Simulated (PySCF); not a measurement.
## Ionisation energy of Es⁹²⁺ by level of theory

Es⁹²⁺ [He] 2s2 2p3 [2p1/2^2 2p3/2^1, M_J = 3/2] → Es⁹³⁺ [He] 2s2 2p2 [2p1/2^2, M_J = 0], as a difference of total energies. All numbers are calculated (PySCF 2.14, the two-component X2C-1e Hamiltonian, in an even-tempered Gaussian basis (16 s from 98 bohr⁻², ratio 2.4; 14 p from 130 bohr⁻², ratio 2.4; 5 d from 410 bohr⁻², ratio 2.6; 4 f from 620 bohr⁻², ratio 2.6)). Correlated levels: nothing frozen; the 26 highest virtual spinors dropped. "Screened" scales the spin-orbit matrix elements by Boettger's factors to mimic the two-electron term; Breit and QED terms are absent.

```
                    method  ionisation energy (eV)
           GHF (spin-free)                 32713.1
          GMP2 (spin-free)                 32713.8
 GHF (screened spin-orbit)                 31162.4
GMP2 (screened spin-orbit)                 31163.2
```

For this ion Breit and QED terms and the two-electron picture change, all absent here, outweigh the correlation shift from GHF to GMP2.

The spin-free rows relax to the high-spin LS determinant and lack the spin-orbit shift.

The labels give the starting determinants; with spin-orbit coupling the two ends relaxed to ⟨J²⟩ = 3.75, ⟨L²⟩ = 2.68, ⟨S²⟩ = 1.46 and ⟨J²⟩ = 0.00, ⟨L²⟩ = 1.33, ⟨S²⟩ = 1.33.

For comparison: 31100 ± 400 eV (theoretical estimate listed by NIST; NIST Atomic Spectra Database, ionization energies).
